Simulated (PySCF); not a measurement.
Values are calculated unless marked as measured or tabulated.
## AsH2Se2O2

The system: AsH2Se2O2, a small molecule (built as: end group OO); neutral, doublet. The structure, one conformer, was relaxed in the gas phase by PBE0-D3(BJ)/def2-SVP. No frequency run checks that it is a minimum.

SMILES: [O]O[As]([SeH])[SeH]

Coordinates in Å:
```
Se1     0.873   -1.791   -0.130
As2    -0.640   -0.037   -0.578
Se3     0.858    1.755   -0.212
O4     -1.371    0.161    1.207
O5     -0.681    0.866    2.018
H6     -0.049   -2.819   -0.650
H7      1.040    1.831   -1.677
```

EPR values by unrestricted B3LYP, IGLO-III on O, def2-TZVP-core on As Se, pcH-1 on H (-core: s and p functions uncontracted, three tight s functions added).

Problem. Predict g and the largest hyperfine couplings. Where does the spin sit?

Solution. g = 2.0026, 2.0087, 2.0414. The spin sits on O5 (68 %, bonded to 1 O), O4 (33 %, bonded to 1 As + 1 O) by Mulliken populations.
```csv
atom,isotope,isotropic (MHz),"dipolar, principal values (MHz)"
O5,17O,-51.3,"-217.8, 105.0, 112.8"
O4,17O,-31.5,"-120.7, 54.8, 65.9"
As2,75As,18.5,"-17.3, 2.4, 14.9"
Se1,77Se,0.0,"-19.4, -13.9, 33.3"
Se3,77Se,-4.5,"-4.4, 0.8, 3.6"
H7,1H,-2.4,"-1.2, -0.9, 2.0"
```

Problem. How do the isotropic couplings move with BHandHLYP?

Solution. O5 -51.3 to -85.6 MHz, O4 -31.5 to -51.7 MHz, As2 18.5 to 18.1 MHz, Se1 0.0 to -2.7 MHz.

Hyperfine couplings lack scalar relativity, which matters from Cu on.

Time and hardware: of two timed runs behind this (inputs of 7 atoms), the shorter took 7.2 min of wall time and the longer 9.6 min, on one thread of AMD EPYC 7R43. The hosts were shared with other jobs.
